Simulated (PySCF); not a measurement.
Core binding energy against partial charge

C₃H₈N₂Si.
Atom-mapped SMILES: `[CH2:1]=[CH:2]/[CH:3]=[N:4]/[SiH2:5][NH2:6]`

Binding energies: delta-SCF UKS SCAN, pcX-2 on the ionised atom, pcseg-1 elsewhere, spin-free X2C in PySCF 2.14.0. Charges: PBE0/pcSseg-1 ground-state density, for the ionised atom.

```csv
atom,environment,C 1s (eV),Mulliken (e),IAO (e),Hirshfeld (e),ESP (e)
C1,terminal =CH2 carbon,290.26,-0.072,-0.255,-0.065,-0.199
C2,alkene CH carbon,290.62,-0.265,-0.177,-0.056,-0.332
C3,C=N carbon,291.88,+0.176,+0.064,+0.061,+0.401
```

**Question.** Give the correlation coefficient and slope of binding energy on charge for each scheme.

**Answer.** IAO: r = 1.00, slope 5.1 eV per e; Hirshfeld: r = 0.99, slope 11.9 eV per e; ESP: r = 0.93, slope 2.0 eV per e; Mulliken: r = 0.79, slope 3.0 eV per e. On 3 points no scheme stands out.

**Question.** The point-charge model writes a binding energy as kq + V + constant, with V the potential of the other atoms' charges at the site. What does it give with the ESP charges?

**Answer.** V = Σ 14.40 eV Å × q/r over all other atoms: +1.77 eV at C1, +3.65 eV at C2, -6.39 eV at C3. Fitting binding energy − V to q gives k = 15.7 eV per e and leaves an rms residual of 0.24 eV, against 0.26 eV for the fit on q alone. The model has no term for differences in relaxation between sites.

The unrestricted hole states depart most from a pure doublet (⟨S²⟩ = 0.75; over 0.85 named) for C 1s of C2 (0.86) and C 1s of C3 (0.93), which makes these values less certain. Geometry: GFN2-xTB, one conformer, isolated molecule.

Shape of the structure used: `[CH2:1]=[CH:2]/[CH:3]=[N:4]/[SiH2:5][NH2:6]`: C1–C2–C3–N4 2°, C3–N4–Si5–N6 -125°, H–N6–Si5–N4 -35°, H–N6–Si5–N4 -169°.

Time and hardware: of two timed runs behind this (inputs of 14 atoms), the shorter needed 40 s of wall time and the longer 2.6 min, on one thread of Arm Neoverse N1. Among them: PBE0/pcSseg-1 NMR shielding, 40 s. The hosts were shared, so the times are rough.
